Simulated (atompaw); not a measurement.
## Building the PAW (atompaw) potential for Au (Z = 79) (LDA (PW92), scalar-relativistic).

Input for atompaw 4.2.0.5:

```
Au 79
LDA-PW scalarrelativistic loggrid 2001 logderivrange -11 5 401
6 6 5 4 0 0
6 0 0
6 1 0
0 0 0
c
c
c
c
v
v
c
c
c
v
v
c
c
v
c
2
2.25 1.75 1.95 2.00
n
n
y
2.95
n
custom rrkj vanderbiltortho besselshape
3 0 troulliermartins
1.60
2.25
2.00
2.25
1.95
1.95
PWSCFOUT
UPFDX 0.0125d0 UPFXMIN -7.d0 UPFZMESH 79.d0
END
```

Command:

```bash
atompaw < Au.input > Au.log
```

Output (summary file):

```
[... start of the log left out ...]
   Valence                  :     -940.74321017123407

 PAW parameters:
       lmax =            2
         rc =    2.2513089236103467
        irc =         1481
   rc_shape =    1.7582413440845275
    rc_vloc =    1.9624232408689857
    rc_core =    2.0032680412087811
   Vloc: Norm-conserving Troullier-Martins with l= 3;e=   0.0000E+00
   Projector type: RRKJ pseudization + Vanderbilt ortho.
   Bessel compensation charge shape zeroed at   1.7582E+00

 Number of basis functions     6
 No.   n  nodes  l      Energy         Cp coeff         Occ
  1    5    4    0   -0.8624883E+01  0.7545245E+00  0.2000000E+01
  2    6    5    0   -0.9992696E+00  0.1100356E+01  0.0000000E+00
  3    5    3    1   -0.5047393E+01  0.2189816E+01  0.6000000E+01
  4    6    4    1   -0.5058672E+00 -0.3011462E+01  0.0000000E+00
  5    5    2    2   -0.1148038E+01 -0.1319054E+00  0.1000000E+02
  6  999    3    2    0.2950000E+01  0.3065208E+00  0.0000000E+00

 Eigenvalues of overlap operator (in the basis of projectors):
    1       -2.54329006E+00
    2        2.03822607E-01
    3        9.85082685E-01
    4        5.70055789E+00
    5        5.53391953E+01
    6        5.29318959E+03

The overlap operator has at least one negative eigenvalue!
It might be not positive definite...
Program is stopping.
This probably means that your projectors are too similar
or that your PAW basis is incomplete.
Advice: try to change your input parameters (f.i. : reference energies).
```

The run stopped because the overlap operator built from these waves and projectors is not positive definite.

The run took about 14 s on one core of a shared server CPU.
